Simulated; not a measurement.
`C[Si](O)(F)F` + H• → `[CH2][Si](O)(F)F`• + H₂ at 600 K and 1 bar (hydrogen abstraction from a C–H bond).

Calculated with an electronic-structure code (gas phase, PBE0-D4/def2-TZVP geometries, no zero-point term in ΔE). CCSD(T)/CBS adds triple-zeta CCSD(T) − MP2 to the extrapolated MP2 energy (def2 sets, frozen cores). This one scheme is used for every species, atoms too. Open shells (•) are unrestricted, without spin–orbit coupling. One conformer a species, not always the lowest.

| species | CCSD(T)/CBS energy (Eh) | H − E (kJ/mol) | S (J/(mol·K)) |
| --- | --- | --- | --- |
| `C[Si](O)(F)F` | -604.51944 | 208.9 | 420.4 |
| H• | -0.50000 | 12.5 | 129.3 |
| `[CH2][Si](O)(F)F`• | -603.84381 | 172.7 | 431.6 |
| H₂ | -1.17544 | 43.9 | 150.8 |

H − E and S are ideal-gas, rigid-rotor, harmonic terms from PBE0-D4/def2-TZVP, for one conformer and one mirror image of each species, with the whole ground term of open shells counted as degenerate. For small species the MP2-based limit differs from directly extrapolated CCSD(T) by up to some mEh (0.8 for H₂); such offsets cancel only in part. 1 Eh = 2625.50 kJ/mol, R = 8.31446 J/(mol·K).

Task: By hand: ΔE, ΔH, ΔS and ΔG.

Result: ΔE = (-603.84381) + (-1.17544) − (-604.51944) − (-0.50000) = 0.00019 Eh = 0.5 kJ/mol. Δ(H − E) = 172.7 + 43.9 − 208.9 − 12.5 = -4.8, so ΔH = -4.3 kJ/mol. ΔS = 431.6 + 150.8 − 420.4 − 129.3 = 32.7 J/(mol·K). ΔG = -4.3 − 600 × (32.7)/1000 = -23.9 kJ/mol.

Task: By hand: the equilibrium constant, and the temperature at which ΔG would vanish if ΔH and ΔS stayed fixed.

Result: log₁₀ K = −ΔG/(RT ln 10) = 2.1. ΔH and −TΔS have one sign here, so there is no such temperature. One of them is within its doubt of zero, so this could turn.

TΔS isn't small against ΔH here. A doubt of 5 kJ/mol in ΔE shifts log₁₀ K by 0.4 here. Other conformers and mirror images would add mixing entropy, several J/(mol·K) or more a flexible species. Modes under 60 cm⁻¹, often nearly free rotors, make the harmonic entropy too high. These are equilibria of isolated gas molecules and say nothing of rates. Largest T1 diagnostic: 0.012 (customary marks: 0.02 for closed shells, 0.045 for open ones).

Wall-clock times of runs on species here (2 to 9 atoms): PBE0-D4/def2-TZVP relaxation (3 runs), 0.15 s to 2.5 min each; PBE0-D4/def2-TZVP vibrational analysis (3 runs), 0.15 to 86 s each. They ran on 2 to 4 threads of AMD EPYC 7B13 or Arm Neoverse V2 (where recorded). Some hosts were shared with other jobs. The program was a development build.
